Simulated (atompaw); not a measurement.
## Pseudopotential generation for niobium: PAW (atompaw), LDA (PW92), scalar-relativistic.

The input file (atompaw 4.2.0.5):

```
Nb 41
LDA-PW scalarrelativistic loggrid 1500 logderivrange -3 5 201
5 5 4 0 0 0
5 0 0
5 1 0
4 2 4
0 0 0
c
c
c
c
v
c
c
c
v
c
v
2
3.00 2.65 2.70 1.65
y
0.55
n
y
0.65
n
y
0.05
n
custom polynom gramschmidtortho besselshape
3 0 troulliermartins
2.55
3.00
3.00
3.00
1.70
3.00
PWSCFOUT
UPFDX 0.0125d0 UPFXMIN -7.d0 UPFZMESH 41.d0
END
```

Command:

```bash
atompaw < Nb.input > Nb.log
```

The program printed (summary file):

```
[... start of the log left out ...]
   Valence                  :     -233.78602265376691

 PAW parameters:
       lmax =            2
         rc =    3.0227674302038152
        irc =         1118
   rc_shape =    2.6578908392218943
    rc_vloc =    2.7038723454355496
    rc_core =    1.6583791375519823
   Vloc: Norm-conserving Troullier-Martins with l= 3;e=   0.0000E+00
   Projector type: polynomial pseudization + Gram-Schmidt ortho.
   Bessel compensation charge shape zeroed at   2.6579E+00

 Number of basis functions     6
 No.   n  nodes  l      Energy         Cp coeff         Occ
  1    5    4    0   -0.7148285E+00  0.1000000E+01  0.0000000E+00
  2  999    5    0    0.5500000E+00  0.4908322E+00  0.0000000E+00
  3    5    3    1   -0.4344531E+00  0.1000000E+01  0.0000000E+00
  4  999    4    1    0.6500000E+00  0.4734468E-01  0.0000000E+00
  5    4    1    2   -0.7016881E+00  0.1000000E+01  0.4000000E+01
  6  999    2    2    0.5000000E-01 -0.6367933E+02  0.0000000E+00

 Eigenvalues of overlap operator (in the basis of projectors):
    1       -3.91500826E-01
    2       -1.25710681E-02
    3        3.52913071E+00
    4        1.54163179E+01
    5        4.60947045E+01
    6        1.49916262E+07

The overlap operator has at least one negative eigenvalue!
It might be not positive definite...
Program is stopping.
This probably means that your projectors are too similar
or that your PAW basis is incomplete.
Advice: try to change your input parameters (f.i. : reference energies).
```

The run stopped because the overlap operator built from these waves and projectors is not positive definite.

The run took about 1.8 s on one core of a shared server CPU.
